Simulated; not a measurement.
Two isomers of CH6BClSi2: A = `Cl[SiH]1CB[SiH2]1`, B = `ClC1B[SiH2][SiH2]1`.

Gas-phase electronic energies from the program, PBE0-D4/def2-TZVP geometries. CBS: MP2 limit from def2 TZ/QZ plus the TZ coupled-cluster correction, frozen cores. DFT in def2-TZVPP. B3LYP here is the variant with VWN-RPA as its local correlation; programs differ in this.

Question: Which is lower in electronic energy at CCSD(T)/CBS, and by how much? (An estimate is asked.)

Answer: The calculation gave: A, by 39.1 kcal/mol.

Question: Give E(B) − E(A) in kcal/mol with PBE-D4, MP2/def2-TZVPP, ωB97M-V, CCSD(T)/def2-TZVPP, HF/def2-TZVPP, CCSD/def2-TZVPP, B3LYP-D4. (Best estimate.)

Answer: Computed: PBE-D4 36.1, MP2/def2-TZVPP 39.8, ωB97M-V 39.4, CCSD(T)/def2-TZVPP 38.6, HF/def2-TZVPP 43.1, CCSD/def2-TZVPP 39.5, B3LYP-D4 38.3. None reverses the order clearly.

Largest T1 diagnostic: 0.015.

In def2-TZVPP, CCSD(T) changes the Hartree–Fock value by −4.5 kcal/mol (the triples alone add −1.0 kcal/mol) and MP2 changes it by −3.3 kcal/mol. From PBE to PBE0 (25 % exact exchange), in def2-TZVPP and without D4, E(B) − E(A) moves by +2.1 kcal/mol.

Wall times of runs on species here (11 atoms): PBE-D4/def2-TZVPP single point (2 runs), 3.3 to 3.6 s each; PBE0-D4/def2-TZVP vibrational analysis, 3.8 min. They ran on 4 threads of Arm Neoverse V1 or Arm Neoverse V2 (where recorded). Some hosts were shared with other jobs. The program was a development build.
